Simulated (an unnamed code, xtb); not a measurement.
# Relative energy of two structures of CH6AlSSi+

Structure I: a singlet given by its coordinates. Structure II: a singlet given by its coordinates. Both are isolated ions in the gas phase, relaxed with B3LYP-D3(BJ)/def2-SVP.

I (Å):

```yaml
atoms:
  - { symbol: C, position_ang: [-0.7653, 1.1985, 0.4520] }
  - { symbol: Al, position_ang: [0.6409, -1.3570, -2.2381] }
  - { symbol: S, position_ang: [1.5926, 0.5319, -1.9579] }
  - { symbol: Si, position_ang: [0.6414, 0.1082, -0.0408] }
  - { symbol: H, position_ang: [-1.2944, 0.7706, 1.3190] }
  - { symbol: H, position_ang: [0.1755, -2.6383, -2.9765] }
  - { symbol: H, position_ang: [1.6013, -0.3285, 0.9939] }
  - { symbol: H, position_ang: [-0.3563, 2.1800, 0.7481] }
  - { symbol: H, position_ang: [0.0138, -1.3024, -0.5245] }
  - { symbol: H, position_ang: [-1.4737, 1.3533, -0.3752] }
```

Close contacts (Å): C1–Si4 1.85, Al2–S3 2.13, Al2–Si4 2.64, S3–Si4 2.18, C1–H5 1.10, C1–H8 1.10, C1–H10 1.10, Al2–H6 1.55, Al2–H9 1.83, Si4–H7 1.48, Si4–H9 1.62.

II (Å):

```yaml
atoms:
  - { symbol: C, position_ang: [0.9528, -0.0093, 2.5930] }
  - { symbol: Al, position_ang: [2.8943, 0.1891, 2.6069] }
  - { symbol: S, position_ang: [2.6971, 2.1483, 1.2370] }
  - { symbol: Si, position_ang: [0.5698, 1.2111, 1.2191] }
  - { symbol: H, position_ang: [0.5030, 0.3127, 3.5506] }
  - { symbol: H, position_ang: [0.5893, -1.0326, 2.3967] }
  - { symbol: H, position_ang: [4.2854, -0.3781, 3.0197] }
  - { symbol: H, position_ang: [-0.3228, 2.3487, 1.5216] }
  - { symbol: H, position_ang: [0.4330, 0.6343, -0.1363] }
  - { symbol: H, position_ang: [3.2110, 1.6935, 0.0645] }
```

Close contacts (Å): C1–Al2 1.95, C1–Si4 1.88, Al2–S3 2.40, S3–Si4 2.32, C1–H5 1.11, C1–H6 1.10, Al2–H7 1.56, S3–H10 1.36, Si4–H8 1.48, Si4–H9 1.48.

Energies in hartree; the thermal terms are from B3LYP-D3(BJ)/def2-SVP harmonic frequencies (ideal gas, rigid rotor, one conformer each, 298.15 K, 1 atm) and include the zero-point energy:

```
                              I           II
E, CCSD(T)/def2-SVP  −969.730979  −969.717278
    E, MP2/def2-SVP  −969.660868  −969.646974
  E, MP2/def2-TZVPP  −970.146749  −970.130903
  zero-point energy     0.063349     0.060340
       H(298 K) − E     0.071177     0.068127
       G(298 K) − E     0.032545     0.029612
```

**Question.** Correct the CCSD(T) difference for the basis set by the MP2 change, then work out ΔE, ΔE₀, ΔH and ΔG for I → II in kJ/mol (1 Eh = 2625.50 kJ/mol) and the equilibrium ratio [II]/[I].

**Answer.** 1. Differences II − I: CCSD(T) +0.013701, MP2 in the small set +0.013894, MP2 in the large set +0.015846 Eh.
2. ΔE = +0.013701 + (+0.015846 − (+0.013894)) = +0.015653 Eh = +41.10 kJ/mol.
3. ΔE₀ = ΔE + ΔZPE = +0.015653 + (−0.003009) Eh = +33.20 kJ/mol.
4. ΔH = ΔE + (−0.003050) Eh = +33.09 kJ/mol.
5. ΔG = ΔE + (−0.002933) Eh = +33.40 kJ/mol, so ΔS = (ΔH − ΔG)/T = −1.0 J/(mol K).
6. kT = 0.9442 mEh, so K = [II]/[I] = exp(−ΔG/kT) = exp(−13.47) ≈ 1.4 × 10^−6.

Structure I is favoured at this temperature. An error of 4 kJ/mol in ΔG would change K by a factor of 5. Mirror images and further conformers aren't counted.

Other levels gave ΔE = +30.7 (B3LYP-D3(BJ)/def2-SVP); +28.9 (HF/def2-SVP); +36.5 (MP2/def2-SVP); +36.0 (CCSD(T)/def2-SVP) kJ/mol. The correlated steps freeze 16 core orbitals. Programs: unnamed code.

The unnamed code was a development build.
